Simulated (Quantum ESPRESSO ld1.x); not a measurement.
Input (ld1.x (Quantum ESPRESSO 7.5)):

```
 &input
    atom='Pu',
    iswitch=1,
    rel=1,
    lsd=1,
    dft='SLA-VWN',
    config='[Kr] 5s0 4d0',
    prefix='ld1',
    max_out_wfc=37,
    file_charge='ld1.rho',
 /
```

It prints:

```
     Program LD1 v.7.5 starts

     --------------------------- All-electron run ----------------------------

     scalar relativistic calculation

     atomic number is 94.00
     dft =SLA-VWN   lsd =1 sic =0 latt =0  beta=0.20 tr2=1.0E-14
     Exchange-correlation= SLA-VWN
                           (   1   2   0   0   0   0   0)
     mesh =2145 r(mesh) = 100.35413 a.u. xmin = -8.00 dx = 0.00800
     1 Ry =  13.60569312 eV, c = 137.03599908

     n l     nl                  e(Ry)          e(Ha)          e(eV)
     1 0     1S 1( 1.00)     -9235.8466     -4617.9233   -125660.0943
     2 0     2S 1( 1.00)     -1939.4513      -969.7257    -26387.5794
     2 1     2P 1( 3.00)     -1641.2263      -820.6131    -22330.0212
     3 0     3S 1( 1.00)      -665.3534      -332.6767     -9052.5941
     3 1     3P 1( 3.00)      -582.2480      -291.1240     -7921.8879
     4 0     4S 1( 1.00)      -317.1132      -158.5566     -4314.5446
     4 1     4P 1( 3.00)      -286.3243      -143.1621     -3895.6403
     3 2     3D 1( 5.00)      -515.4794      -257.7397     -7013.4547
     5 0     5S 1( 0.00)      -184.6621       -92.3310     -2512.4554
     4 2     4D 1( 0.00)      -259.7751      -129.8875     -3534.4199
     1 0     1S 2( 1.00)     -9235.8466     -4617.9233   -125660.0943
     2 0     2S 2( 1.00)     -1939.4513      -969.7257    -26387.5794
     2 1     2P 2( 3.00)     -1641.2263      -820.6131    -22330.0212
     3 0     3S 2( 1.00)      -665.3534      -332.6767     -9052.5941
     3 1     3P 2( 3.00)      -582.2480      -291.1240     -7921.8879
     4 0     4S 2( 1.00)      -317.1132      -158.5566     -4314.5446
     4 1     4P 2( 3.00)      -286.3243      -143.1621     -3895.6403
     3 2     3D 2( 5.00)      -515.4794      -257.7397     -7013.4547
     5 0     5S 2( 0.00)      -184.6621       -92.3310     -2512.4554
     4 2     4D 2( 0.00)      -259.7751      -129.8875     -3534.4199

     final scf error:  5.3E-15 reached in  21 iterations

     Etot =  -53733.069840 Ry,  -26866.534920 Ha, -731075.658797 eV
     Total magnetization:    0.00 Bohr mag.

     Ekin =   64851.031907 Ry,   32425.515953 Ha,  882343.238836 eV
     Encl = -127331.862692 Ry,  -63665.931346 Ha,-1732438.248563 eV
     Eh   =    9428.328092 Ry,    4714.164046 Ha,  128278.938683 eV
     Exc  =    -680.567147 Ry,    -340.283574 Ha,   -9259.587753 eV

     normalization and overlap integrals

     s(1S/1S) =  1.000000  <r> =   0.0132  <r2> =    0.0002  r(max) =   0.0078
     s(1S/2S) = -0.057278
     s(1S/3S) = -0.025322
     s(1S/4S) = -0.014272
     s(1S/5S) = -0.009418
     s(2S/2S) =  1.000000  <r> =   0.0554  <r2> =    0.0037  r(max) =   0.0467
     s(2S/3S) = -0.016763
     s(2S/4S) = -0.008940
     s(2S/5S) = -0.005792
     s(2P/2P) =  1.000000  <r> =   0.0519  <r2> =    0.0033  r(max) =   0.0401
     s(2P/3P) = -0.012577
     s(2P/4P) = -0.006561
     s(3S/3S) =  1.000000  <r> =   0.1413  <r2> =    0.0228  r(max) =   0.1312
     s(3S/4S) = -0.006739
     s(3S/5S) = -0.004108
     s(3P/3P) =  1.000000  <r> =   0.1452  <r2> =    0.0244  r(max) =   0.1344
     s(3P/4P) = -0.005681
     s(4S/4S) =  1.000000  <r> =   0.2818  <r2> =    0.0894  r(max) =   0.2782
     s(4S/5S) = -0.003378
     s(4P/4P) =  1.000000  <r> =   0.2954  <r2> =    0.0988  r(max) =   0.2919
     s(3D/3D) =  1.000000  <r> =   0.1316  <r2> =    0.0201  r(max) =   0.1091
     s(3D/4D) = -0.004297
     s(5S/5S) =  1.000000  <r> =   0.4758  <r2> =    0.2534  r(max) =   0.4910
     s(4D/4D) =  1.000000  <r> =   0.2919  <r2> =    0.0975  r(max) =   0.2873
     s(1S/1S) =  1.000000  <r> =   0.0132  <r2> =    0.0002  r(max) =   0.0078
     s(1S/2S) = -0.057278
     s(1S/3S) = -0.025322
     s(1S/4S) = -0.014272
     s(1S/5S) = -0.009418
     s(2S/2S) =  1.000000  <r> =   0.0554  <r2> =    0.0037  r(max) =   0.0467
     s(2S/3S) = -0.016763
     s(2S/4S) = -0.008940
     s(2S/5S) = -0.005792
     s(2P/2P) =  1.000000  <r> =   0.0519  <r2> =    0.0033  r(max) =   0.0401
     s(2P/3P) = -0.012577
     s(2P/4P) = -0.006561
     s(3S/3S) =  1.000000  <r> =   0.1413  <r2> =    0.0228  r(max) =   0.1312
     s(3S/4S) = -0.006739
     s(3S/5S) = -0.004108
     s(3P/3P) =  1.000000  <r> =   0.1452  <r2> =    0.0244  r(max) =   0.1344
     s(3P/4P) = -0.005681
     s(4S/4S) =  1.000000  <r> =   0.2818  <r2> =    0.0894  r(max) =   0.2782
     s(4S/5S) = -0.003378
     s(4P/4P) =  1.000000  <r> =   0.2954  <r2> =    0.0988  r(max) =   0.2919
     s(3D/3D) =  1.000000  <r> =   0.1316  <r2> =    0.0201  r(max) =   0.1091
     s(3D/4D) = -0.004297
     s(5S/5S) =  1.000000  <r> =   0.4758  <r2> =    0.2534  r(max) =   0.4910
     s(4D/4D) =  1.000000  <r> =   0.2919  <r2> =    0.0975  r(max) =   0.2873

     ------------------------ End of All-electron run ------------------------
```

Run on one thread of a shared host, so times are rough (Intel(R) Xeon(R) Processor @ 2.60GHz): 0.74 s of CPU time, 0.77 s wall, 21 iterations on 2145 mesh points.
